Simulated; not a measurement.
Task: Charge is removed step by step from the 7s down level of the hassium ion Hs+, starting from [Rn] 5f14 6d5 7s(up 1, down 1). Calculated with a radial shooting solver on a logarithmic mesh with Libxc functionals: scalar-relativistic Kohn-Sham, r2SCAN, spin-polarised, spherical densities, finite nucleus; open shells are filled with parallel spins first (spin-orbit coupling, left out, can overturn this in heavy ions); meta-GGA in the generalised Kohn-Sham scheme; Fermi nuclear charge, rms radius 5.97 fm (estimated from 0.836 A^(1/3) + 0.57 fm). At the starting occupation the eigenvalue is -14.200 eV. Estimate the energy to remove one whole electron from this level, the eigenvalue at the end, and how far E(n) bends from a straight line.

Result: Delta-SCF 17.205 eV; final eigenvalue -19.596 eV; the deviation from the straight line is -0.714 eV at 0.5 electron removed, the largest on the grid computed. Slater's transition state (half an electron removed) gives 17.322 eV. Integrating minus the eigenvalue over the occupation (Janak's theorem) gives 17.215 eV. In this scalar-relativistic scheme the density is built from large components alone, so the theorem holds only approximately. The mean slope of the eigenvalue, de/dn, is 5.40 eV per electron. Ionisation energy of Hs+ in the NIST Atomic Spectra Database: 18.2 eV (semi-empirical).

Cost: 11 timed runs behind this needed 0.31 to 0.4 s of wall time each (median 0.32 s), on one thread (processor not recorded).
